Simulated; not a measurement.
Someone proposes this structure and relaxes it. Ethylmethylamine (intended: SMILES CCNC), positions of C2 and N3 exchanged.

```xyz
13

C     -1.8491    -0.0224     0.2431
C      0.5046     0.6137     0.0900
N     -0.4490    -0.4487    -0.1744
C      1.8616     0.2563    -0.2606
H     -2.1268     0.8910    -0.2761
H     -2.5676    -0.8008     0.0020
H     -1.8872     0.1655     1.3146
H     -0.1771    -1.3905     0.3389
H     -0.4271    -0.6428    -1.2522
H      0.4609     0.8638     1.0752
H      2.5234     1.0850    -0.0146
H      1.9089     0.0814    -1.3360
H      2.2246    -0.6515     0.2499
```
Charge 0, spin multiplicity 1.

Level of theory: B3LYP (VWN5)-D3(BJ)/def2-TZVP, restricted as run.

After 10 energy evaluations the energy has fallen by 47.9 kJ/mol and it keeps the bonding that the shown geometry already has, which is not the intended one. The end point (C1): minimum.

Final geometry:
```xyz
13

C     -1.8608    -0.0679     0.2342
C      0.4877     0.7592     0.0665
N     -0.4683    -0.3899    -0.1549
C      1.8608     0.2399    -0.2881
H     -2.1508     0.8286    -0.3065
H     -2.5213    -0.9069     0.0113
H     -1.8733     0.1412     1.3013
H     -0.2026    -1.2936     0.3029
H     -0.4490    -0.5917    -1.1525
H      0.4301     0.9429     1.1461
H      2.6127     0.9769     0.0004
H      1.9854     0.0800    -1.3671
H      2.1495    -0.7187     0.2061
```

Another start of this set ends 260.1 kJ/mol lower at this level (the intended structure, SMILES CCNC; C1). Bonds are judged by distance (1.2 times the sum of covalent radii, 1.32 for bridging hydrogen, 1.5 where pieces are held stiffly; atoms across a flat four-ring of two O, N, S or halogen bridges, and doubly bridged s-block atoms, are not joined).
